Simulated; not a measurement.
Isoelectronic series with 65 electrons, all held in the configuration [Xe] 4f9 6s2, which need not be the ground one along the series. Calculated with a radial shooting solver on a logarithmic mesh with Libxc functionals: Dirac Kohn-Sham, LDA (Slater exchange, Perdew-Wang correlation), spin-unpolarised, spherical densities, point nucleus; open shells fill j = l - 1/2 first. Total energies (hartree) and mean radii <r> (bohr):

ion    E (hartree)   4f7/2   4f5/2   6s1/2
Tb     -11711.1925  0.9243  0.9011   4.109
Ho2+   -12619.0592  0.7540  0.7441   3.018
Tm4+   -13568.0635  0.6636  0.6563   2.503
Lu6+   -14558.6951  0.6001  0.5939   2.176
Ta8+   -15591.6012  0.5512  0.5457   1.940
Re10+  -16667.5358  0.5117  0.5065   1.759
Ir12+  -17787.3465  0.4787  0.4738   1.613
Au14+  -18951.9723  0.4504  0.4457   1.493
Tl16+  -20162.4478  0.4259  0.4213   1.390
Bi18+  -21419.9094  0.4042  0.3997   1.302
At20+  -22725.6048  0.3850  0.3805   1.225
Fr22+  -24080.9061  0.3677  0.3633   1.157
Ac24+  -25487.3238  0.3520  0.3477   1.096
Pa26+  -26946.5257  0.3378  0.3334   1.041
Np28+  -28460.3591  0.3247  0.3204  0.9917
Am30+  -30030.8773  0.3127  0.3084  0.9463
Bk32+  -31660.3731  0.3017  0.2973  0.9046
Es34+  -33351.4183  0.2914  0.2870  0.8662
Md36+  -35106.9146  0.2819  0.2775  0.8306
Lr38+  -36930.1555  0.2730  0.2686  0.7974
Db40+  -38824.9060  0.2647  0.2602  0.7664

4f7/2 drops below 6s1/2 between Tb and Ho2+. 4f5/2 drops below 6s1/2 between Tb and Ho2+.

Timing: 21 timed runs behind this took 0.15 to 3.6 s of wall time each (median 0.16 s), on one thread of Arm Neoverse V1. The hosts were shared, so the times are rough.
